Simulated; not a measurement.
Species: Ra XXXVI. Configuration: [Kr] 4d10 4f7. Method: scalar-relativistic Kohn-Sham, r2SCAN, spin-polarised, spherical densities, finite nucleus; open shells are filled with parallel spins first (spin-orbit coupling, left out, can overturn this in heavy ions); meta-GGA in the generalised Kohn-Sham scheme; Fermi nuclear charge, rms radius 5.7211 fm; computed with a radial shooting solver on a logarithmic mesh with Libxc functionals.

Unscreened Slater integrals over Kohn-Sham orbitals (cm^-1). They are taken over the spin-up orbitals.

integral,value
"F0(4f,4f)",585120
"F2(4f,4f)",310080
"F4(4f,4f)",202390
"F6(4f,4f)",148090
"F0(4f,4d)",562850
"F2(4f,4d)",281730
"F4(4f,4d)",183290
"G1(4f,4d)",296370
"G3(4f,4d)",202250
"G5(4f,4d)",147940
"F0(4f,4p)",567380
"F2(4f,4p)",288050
"G2(4f,4p)",234320
"G4(4f,4p)",170470
"F0(4f,4s)",584750
"G3(4f,4s)",211030
"F0(4d,4d)",551590
"F2(4d,4d)",281880
"F4(4d,4d)",191410
"F0(4d,4p)",555130
"F2(4d,4p)",285410
"G1(4d,4p)",357420
"G3(4d,4p)",227880
"F0(4d,4s)",569900
"G2(4d,4s)",285100
"F0(4p,4p)",560050
"F2(4p,4p)",292460
"F0(4p,4s)",574880
"G1(4p,4s)",386960
"F0(4s,4s)",591590

Derived for the open shells (J is the average intra-shell exchange parameter used in DFT+U). 4f: F4/F2 = 0.653, F6/F2 = 0.478, J = (286 F2 + 195 F4 + 250 F6)/6435 = 25670 cm^-1.

Time and hardware: the calculation behind this took 0.21 s of wall time on one thread (processor not recorded).
